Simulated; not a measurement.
Frontier orbitals of C₂H₈OSSi, SMILES `[SiH3]OCCS`.

Charge 0, multiplicity 1. Geometry: relaxed with PBE0-D4/def2-TZVP. It is one conformer, not always the lowest. Basis def2-TZVPP, the Gaussian-basis code of the program.

```
functional  HOMO (eV)  LUMO (eV)  gap (eV)
       PBE      -5.78      -0.81      4.97
    revPBE      -5.73      -0.71      5.02
      BLYP      -5.63      -0.69      4.94
    r2SCAN      -6.04      -0.40      5.64
      PBE0      -7.03       0.08      7.11
   r2SCAN0      -7.20       0.35      7.55
     BHLYP      -8.14       0.93      9.07
   LC-ωPBE      -9.82       2.26     12.08
   ωB97M-V      -9.28       1.76     11.04
```

Against PBE, PBE0 changes HOMO and LUMO by −1.25 and +0.90 eV, ωB97M-V by −3.50 and +2.57 eV. A gap of 4.97 eV thus becomes 11.04 eV for the same molecule, so an orbital gap means little without its functional. A positive LUMO is unbound and depends on the basis.

LC-ωPBE has ω = 0.4 bohr⁻¹.

Wall times of runs on this molecule (13 atoms): LC-wPBE/def2-TZVPP single point, 4.1 s; B97M-V/def2-TZVPP single point, 15 s; wB97M-V/def2-TZVPP single point, 19 s; PBE0-D4/def2-TZVP vibrational analysis, 4.7 min. They ran on 4 threads (processor not recorded). The program was a development build.
